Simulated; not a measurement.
Results of a calculation; reference values are marked as such.
Xe2+, configuration [Kr] 4d9.5 5s2 5p4.5 (fractional occupations, a model configuration).

Code: a radial shooting solver on a logarithmic mesh with Libxc functionals. Model: Dirac Kohn-Sham, Wu-Cohen GGA, spin-unpolarised, spherical densities, finite nucleus; open shells are shared between the two j in proportion to 2j + 1; Fermi nuclear charge, rms radius 4.7859 fm.

Energy parts (hartree):
total: -7446.92420
kinetic: 7911.18014
electron-nucleus: -18061.05621
Hartree: 2888.40913
exchange-correlation: -185.45726

Orbitals (lengths in bohr, moments of r in powers of bohr; <r^-3> diverges for s and p1/2; r(max) is where P^2 peaks):
orbital	occ.	eigenvalue (hartree)	<r^-3>	r(max)	<r^4>
1s1/2	2	-1262.959	-	0.01716	2.436e-06
2s1/2	2	-197.3268	-	0.09712	0.0004114
2p1/2	2	-185.4912	-	0.07438	0.0002617
2p3/2	4	-173.5598	5570	0.07926	0.0003164
3s1/2	2	-41.13243	-	0.2792	0.01750
3p1/2	2	-36.20728	-	0.2656	0.01659
3p3/2	4	-33.94097	1082	0.2764	0.01920
3d3/2	4	-25.25994	174.1	0.2241	0.01542
3d5/2	6	-24.78083	160.5	0.2271	0.01614
4s1/2	2	-8.18148	-	0.6605	0.4881
4p1/2	2	-6.43259	-	0.6759	0.5973
4p3/2	4	-5.97534	218.8	0.6999	0.6906
4d3/2	3.8	-3.13774	27.73	0.7403	1.248
4d5/2	5.7	-3.06299	25.33	0.7486	1.310
5s1/2	2	-1.49100	-	1.580	17.79
5p1/2	1.5	-1.05378	-	1.758	30.78
5p3/2	3	-0.99367	28.68	1.827	35.74
5d3/2	0	-0.44236	2.041	2.511	175.6
5d5/2	0	-0.43692	1.869	2.539	183.0
6s1/2	0	-0.42281	-	3.861	522.4
4f5/2	0	-0.24866	0.9921	1.113	208.3
4f7/2	0	-0.24639	0.9527	1.132	219.0

The highest occupied level is 5p3/2 at -27.039 eV. The density falls to 0.001 e/bohr^3 at r = 3.85 bohr. The electron density at the nucleus is 2.714e+05 e/bohr^3.

Cost: the calculation behind this took 0.15 s of wall time on one thread (processor not recorded).
